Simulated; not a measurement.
Minus the highest occupied eigenvalue as an estimate of the ionisation energy, Hg40+ to Hg59+. The LB94 potential has the -1/r tail that LDA and GGA lack but no energy functional. All-electron calculation, scalar-relativistic Kohn-Sham, LB94 model potential, spin-polarised, spherical densities, finite nucleus; open shells are filled with parallel spins first (spin-orbit coupling, left out, can overturn this in heavy ions); Fermi nuclear charge, rms radius 5.4648 fm. Program: a radial shooting solver on a logarithmic mesh with Libxc functionals.

| species | configuration | HOMO | -e(HOMO) (eV) | <r> (bohr) | IE, NIST (eV) | kind |
|---|---|---|---|---|---|---|
| Hg40+ | [Kr] 4d4 | 4d up | 1916.0 | 0.379 | 1928 | theory |
| Hg41+ | [Kr] 4d3 | 4d up | 1976.6 | 0.377 | 1989 | theory |
| Hg42+ | [Kr] 4d2 | 4d up | 2037.8 | 0.374 | 2052 | theory |
| Hg43+ | [Kr] 4d1 | 4d up | 2099.6 | 0.371 | 2113 | theory |
| Hg44+ | [Kr] | 4p | 2397.9 | 0.372 | 2354 | theory |
| Hg45+ | [Ar] 3d10 4s2 4p5 | 4p down | 2460.3 | 0.369 | 2412 | theory |
| Hg46+ | [Ar] 3d10 4s2 4p4 | 4p down | 2523.3 | 0.367 | 2478 | theory |
| Hg47+ | [Ar] 3d10 4s2 4p3 | 4p up | 2592.1 | 0.366 | 2539 | theory |
| Hg48+ | [Ar] 3d10 4s2 4p2 | 4p up | 2655.9 | 0.364 | 2745 | theory |
| Hg49+ | [Ar] 3d10 4s2 4p1 | 4p up | 2720.2 | 0.361 | 2815 | theory |
| Hg50+ | [Ar] 3d10 4s2 | 4s | 3010.0 | 0.350 | 2981 | theory |
| Hg51+ | [Ar] 3d10 4s1 | 4s up | 3078.8 | 0.348 | 3050 | semi-emp. |
| Hg52+ | [Ar] 3d10 | 3d | 5076.9 | 0.160 | 5055 | theory |
| Hg53+ | [Ar] 3d9 | 3d down | 5218.2 | 0.159 | 5191 | theory |
| Hg54+ | [Ar] 3d8 | 3d down | 5360.7 | 0.157 | 5335 | theory |
| Hg55+ | [Ar] 3d7 | 3d down | 5504.3 | 0.156 | 5490 | theory |
| Hg56+ | [Ar] 3d6 | 3d down | 5648.9 | 0.155 | 5636 | theory |
| Hg57+ | [Ar] 3d5 | 3d up | 5825.4 | 0.154 | 5780 | theory |
| Hg58+ | [Ar] 3d4 | 3d up | 5974.7 | 0.153 | 6041 | theory |
| Hg59+ | [Ar] 3d3 | 3d up | 6125.3 | 0.152 | 6192 | theory |

Reference values: NIST Atomic Spectra Database (exp. = measured, semi-emp. = semi-empirical, theory = theoretical value adopted there). Open shells are spherical and high-spin; term and fine-structure splittings are not resolved. Spin-orbit splitting is averaged out at the scalar-relativistic level.

Time and hardware: 20 timed runs behind this took 0.16 to 0.22 s of wall time each (median 0.2 s), on one thread (processor not recorded).
